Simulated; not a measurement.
Program: an electronic-structure code. Geometries: PBE0-D4/def2-TZVP. ΔE: electronic, gas phase. CCSD(T)/CBS is the MP2 limit (def2-TZVPP, def2-QZVPP) plus CCSD(T) − MP2 in def2-TZVPP, frozen cores. This one scheme is used for every species. Functionals use def2-TZVPP. B3LYP here is the variant with VWN-RPA as its local correlation; programs differ in this. For Se outer-core shells are correlated without core-valence functions, which leaves a few kJ/mol of doubt a bond. Scalar relativity is left out up to krypton. One conformer a species, not always the lowest.

`N[SiH2]C(O)=[Se]` + H₂ → `N[SiH2]C=[Se]` + H₂O  (hydrogenolysis of a C–O bond)

Q: Is it downhill or uphill in electronic energy at CCSD(T)/CBS, and by how much? (An estimate is asked.)

A: Computed: Downhill: ΔE = -8.4 kcal/mol.

Q: What do these levels give: PBE-D4, B3LYP-D4, r2SCAN, CCSD(T)/def2-TZVPP, HF/CBS(def2), MP2/CBS(def2)? (Best estimate.)

A: The calculation gave: PBE-D4 -1.4, B3LYP-D4 -4.0, r2SCAN -1.9, CCSD(T)/def2-TZVPP -7.9, HF/CBS(def2) -10.3, MP2/CBS(def2) -7.6 kcal/mol.

Largest T1 diagnostic among the species: 0.017.

In def2-TZVPP, CCSD(T) changes the Hartree–Fock value by +2.1 kcal/mol (the triples alone add +1.6 kcal/mol) and MP2 changes it by +2.8 kcal/mol. The D4 term adds +1.4 kcal/mol with B3LYP and +0.7 kcal/mol with PBE0; it sums over pairs of atoms, weighted by their polarisabilities, and B3LYP, whose exchange is more repulsive, gets the larger term.

Wall times of runs on species here (2 to 10 atoms): CCSD(T)/def2-QZVPP single point (2 runs), 0.15 to 1.4 s each on 2 threads; PBE-D4/def2-TZVPP single point (4 runs), 0.1 to 2.8 s each on 2 to 4 threads; PBE0-D4/def2-TZVP relaxation (4 runs), 0.15 to 81 s each on 2 to 4 threads; CCSD(T)/def2-TZVPP single point (4 runs), 0.1 s to 4.1 min each on 2 to 4 threads. The processor was Arm Neoverse V1 (where recorded). Some hosts were shared, and the program was a development build.
